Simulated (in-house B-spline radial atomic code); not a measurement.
Whole-atom quantities along the 68-electron series, configuration [Xe] 4f14. Computed with an all-electron radial atomic-structure program (B-spline basis): non-relativistic Hartree-Fock, average of the configuration, point nuclei.

For ions that NIST doesn't list, the configuration is carried over from the isoelectronic series.

This level leaves out relativity, spin-orbit splitting included, which matters for heavy ions.

```
  ion    Z  E/Z² (Eh)  Σ<r²> (bohr²)  n(0)/Z³ (bohr⁻³)  Lamb diamagnetic shielding (ppm)  repulsion over attraction
Am27+   95    -3.0368         8.6102           0.72268                           11809.8                    0.13276
Cm28+   96    -3.0465         8.3043           0.72295                             11958                    0.13172
Bk29+   97    -3.0561         8.0153           0.72322                           12106.1                     0.1307
Cf30+   98    -3.0655         7.7419           0.72349                           12254.2                    0.12968
Es31+   99    -3.0747          7.483           0.72375                           12402.4                    0.12868
Fm32+  100    -3.0838         7.2375             0.724                           12550.4                    0.12769
Md33+  101    -3.0928         7.0044           0.72426                           12698.5                    0.12671
No34+  102    -3.1016          6.783            0.7245                           12846.6                    0.12575
Lr35+  103    -3.1103         6.5723           0.72475                           12994.6                    0.12479
Rf36+  104    -3.1188         6.3716           0.72499                           13142.6                    0.12385
Db37+  105    -3.1272         6.1804           0.72523                           13290.6                    0.12291
Sg38+  106    -3.1355          5.998           0.72546                           13438.6                    0.12199
Bh39+  107    -3.1437         5.8239           0.72569                           13586.6                    0.12108
Hs40+  108    -3.1517         5.6575           0.72592                           13734.6                    0.12018
Mt41+  109    -3.1596         5.4984           0.72614                           13882.6                    0.11929
Ds42+  110    -3.1674         5.3461           0.72636                           14030.5                    0.11842
Rg43+  111    -3.1751         5.2003           0.72658                           14178.4                    0.11755
Cn44+  112    -3.1827         5.0605           0.72679                           14326.4                    0.11669
Fl46+  114    -3.1975         4.7978           0.72721                           14622.2                    0.11502
Mc47+  115    -3.2047         4.6743           0.72741                           14770.1                    0.11419
Lv48+  116    -3.2118         4.5557           0.72762                             14918                    0.11338
Ts49+  117    -3.2189         4.4416           0.72781                           15065.9                    0.11257
Og50+  118    -3.2258         4.3319           0.72801                           15213.8                    0.11178
```

Question: With what power of Z does the column «Σ<r²> (bohr²)» change over this range?

Answer: A fit of the logarithm of its size against log Z from Z = 95 to 118 has slope -3.16. Unscreened non-relativistic hydrogenic orbitals would give -2.

Cost: 23 timed runs behind this took 0.06 to 0.1 s of wall time each (median 0.1 s), on one thread (processor not recorded).
